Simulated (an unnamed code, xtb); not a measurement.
**Two structures of C2H6BCu**

Structure X: a singlet given by its coordinates. Structure Y: a singlet given by its coordinates. Both are isolated molecules in the gas phase, relaxed with PBE-D3(BJ)/def2-SVP.

X (Å):

```yaml
atoms:
  - { symbol: C, position_ang: [-0.2474, -0.6029, -0.8344] }
  - { symbol: C, position_ang: [-0.0562, -1.4393, -1.9190] }
  - { symbol: B, position_ang: [-0.8678, 0.8378, -0.9938] }
  - { symbol: Cu, position_ang: [-2.1531, -0.8025, -1.6384] }
  - { symbol: H, position_ang: [-3.5117, -0.1523, -1.5350] }
  - { symbol: H, position_ang: [-1.2838, 1.4387, -0.0240] }
  - { symbol: H, position_ang: [-0.7607, 1.4046, -2.0708] }
  - { symbol: H, position_ang: [-0.1108, -1.0472, 0.1706] }
  - { symbol: H, position_ang: [-0.0701, -1.0348, -2.9497] }
  - { symbol: H, position_ang: [0.2458, -2.4959, -1.8137] }
```

Close contacts (Å): C1–C2 1.38, C1–B3 1.58, C1–Cu4 2.08, C2–Cu4 2.21, B3–Cu4 2.18, C1–H8 1.11, C2–H9 1.11, C2–H10 1.10, B3–H6 1.21, B3–H7 1.22, Cu4–H5 1.51.

Y (Å):

```xyz
10

C     0.4686    0.0410   -0.2069
C     0.4042    1.3559   -0.9533
B     1.4497   -1.0952   -0.5118
Cu    1.8022    0.0164    1.2610
H     2.3804   -0.9179   -1.2907
H     1.2596   -2.2154   -0.0476
H    -0.4721   -0.2014    0.3349
H     0.1046    2.2190   -0.3215
H    -0.3660    1.2827   -1.7550
H     1.3648    1.5998   -1.4497
```

Close contacts (Å): C1–C2 1.51, C1–B3 1.53, C1–Cu4 1.98, B3–Cu4 2.12, C1–H7 1.11, C2–H8 1.11, C2–H9 1.11, C2–H10 1.11, B3–H5 1.23, B3–H6 1.23.

Energies in hartree; the thermal terms are from PBE-D3(BJ)/def2-SVP harmonic frequencies (ideal gas, rigid rotor, one conformer each, 298.15 K, 1 atm) and include the zero-point energy:

|  | X | Y |
| --- | --- | --- |
| E, CCSD(T)/def2-SVP | −1743.283833 | −1743.309579 |
| E, MP2/def2-SVP | −1743.257893 | −1743.282570 |
| E, MP2/def2-TZVPP | −1744.160396 | −1744.181308 |
| zero-point energy | 0.067872 | 0.072577 |
| H(298 K) − E | 0.074895 | 0.079322 |
| G(298 K) − E | 0.038957 | 0.043440 |

Question: Correct the CCSD(T) difference for the basis set by the MP2 change, then work out ΔE, ΔE₀, ΔH and ΔG for X → Y in kcal/mol (1 Eh = 627.51 kcal/mol) and the equilibrium ratio [Y]/[X].

Answer: 1. Differences Y − X: CCSD(T) −0.025746, MP2 in the small set −0.024677, MP2 in the large set −0.020912 Eh.
2. ΔE = −0.025746 + (−0.020912 − (−0.024677)) = −0.021981 Eh = −13.79 kcal/mol.
3. ΔE₀ = ΔE + ΔZPE = −0.021981 + (+0.004705) Eh = −10.84 kcal/mol.
4. ΔH = ΔE + (+0.004427) Eh = −11.02 kcal/mol.
5. ΔG = ΔE + (+0.004483) Eh = −10.98 kcal/mol, so ΔS = (ΔH − ΔG)/T = −0.5 J/(mol K).
6. kT = 0.9442 mEh, so K = [Y]/[X] = exp(−ΔG/kT) = exp(+18.53) ≈ 1.1 × 10^8.

Structure Y is favoured at this temperature. An error of 1 kcal/mol in ΔG would change K by a factor of 5.4. Large T1 diagnostics make the coupled-cluster value less sure. Mirror images and further conformers aren't counted.

Other levels gave ΔE = −13.6 (PBE-D3(BJ)/def2-SVP); −28.3 (HF/def2-SVP); −15.5 (MP2/def2-SVP); −16.2 (CCSD(T)/def2-SVP) kcal/mol. The correlated steps freeze 8 core orbitals; the last core shell of Cu is correlated, in a basis made for valence electrons. Programs: unnamed code.

The unnamed code was a development build.
